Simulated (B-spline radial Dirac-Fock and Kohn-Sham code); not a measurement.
Method: multi-electron Dirac-Fock with separately optimised hole states, Breit and Lamb-shift corrections added in first order. Computed with a radial B-spline solver. Free atoms and ions in their tabulated ground configurations, energies from the vacuum level.

Q: Order these levels by binding energy, lowest first.
A. Md⁴⁺ 3p1/2
B. Yb 2p3/2
C. Er²⁺ 2p1/2
D. Hs⁺ 3p3/2
E. Ta⁺ 2p3/2
F. Tl⁶⁺ 2p1/2

A: D (6716.8 eV), A (7067.3 eV), B (8942.9 eV), C (9279.5 eV), E (9895.3 eV), F (14794.8 eV).
